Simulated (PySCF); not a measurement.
Isomers of C7H5FO, mass 124.032 u with the commonest isotopes. The calculation used PBE0-D3(BJ)/def2-SVP geometry optimisation, gas phase in PySCF. One conformer each, none proved a minimum here; rigid rotors.

Question: Order these by radius of gyration √(Σ m r²/M), largest first.
A. `[O:1]=[CH:2][c:3]1[cH:4][cH:5][cH:6][cH:7][c:8]1[F:9]` with O1–C2–C3–C4 0°
B. `[O:1]=[C:2]([F:3])[c:4]1[cH:5][cH:6][cH:7][cH:8][cH:9]1` with O1–C2–C4–C5 180°
C. `[O:1]=[CH:2][c:3]1[cH:4][cH:5][cH:6][c:7]([F:8])[cH:9]1` with O1–C2–C3–C4 0°
D. `[O:1]=[CH:2][c:3]1[cH:4][cH:5][c:6]([F:7])[cH:8][cH:9]1` with O1–C2–C3–C4 -1°

Answer: D (2.227 Å), C (2.181 Å), B (2.099 Å), A (2.046 Å).

Question: Order these by rotational constant A, largest first.
A. `[O:1]=[CH:2][c:3]1[cH:4][cH:5][c:6]([F:7])[cH:8][cH:9]1` with O1–C2–C3–C4 -1°
B. `[O:1]=[C:2]([F:3])[c:4]1[cH:5][cH:6][cH:7][cH:8][cH:9]1` with O1–C2–C4–C5 180°
C. `[O:1]=[CH:2][c:3]1[cH:4][cH:5][cH:6][cH:7][c:8]1[F:9]` with O1–C2–C3–C4 0°
D. `[O:1]=[CH:2][c:3]1[cH:4][cH:5][cH:6][c:7]([F:8])[cH:9]1` with O1–C2–C3–C4 0°

Answer: A (5108 MHz), B (3847 MHz), D (3684 MHz), C (2568 MHz).

Question: Order these by rotational constant C, largest first.
A. `[O:1]=[CH:2][c:3]1[cH:4][cH:5][cH:6][cH:7][c:8]1[F:9]` with O1–C2–C3–C4 0°
B. `[O:1]=[C:2]([F:3])[c:4]1[cH:5][cH:6][cH:7][cH:8][cH:9]1` with O1–C2–C4–C5 180°
C. `[O:1]=[CH:2][c:3]1[cH:4][cH:5][cH:6][c:7]([F:8])[cH:9]1` with O1–C2–C3–C4 0°
D. `[O:1]=[CH:2][c:3]1[cH:4][cH:5][c:6]([F:7])[cH:8][cH:9]1` with O1–C2–C3–C4 -1°

Answer: A (973.3 MHz), B (924.7 MHz), C (856.6 MHz), D (821.4 MHz).

| SMILES | point group | Ia (u·Å²) | Ib (u·Å²) | Ic (u·Å²) | κ | μa (D) | μb (D) | μc (D) |
| --- | --- | --- | --- | --- | --- | --- | --- | --- |
| O=Cc1ccccc1F | Cs | 196.80 | 322.42 | 519.22 | -0.25 | 3.26 | 0.05 | 0.00 |
| O=C(F)c1ccccc1 | Cs | 131.38 | 415.13 | 546.51 | -0.80 | 3.61 | 0.80 | 0.00 |
| O=Cc1ccc(F)cc1 | Cs | 98.94 | 516.36 | 615.29 | -0.93 | 1.64 | 1.47 | 0.03 |
| O=Cc1cccc(F)c1 | Cs | 137.17 | 452.78 | 589.96 | -0.82 | 1.90 | 0.41 | 0.00 |

Run times: 4 timed runs behind this (PBE0-D3(BJ)/def2-SVP geometry optimisation; inputs of 14 atoms) took 44 to 93 s of wall time each, on one thread (processor not recorded).
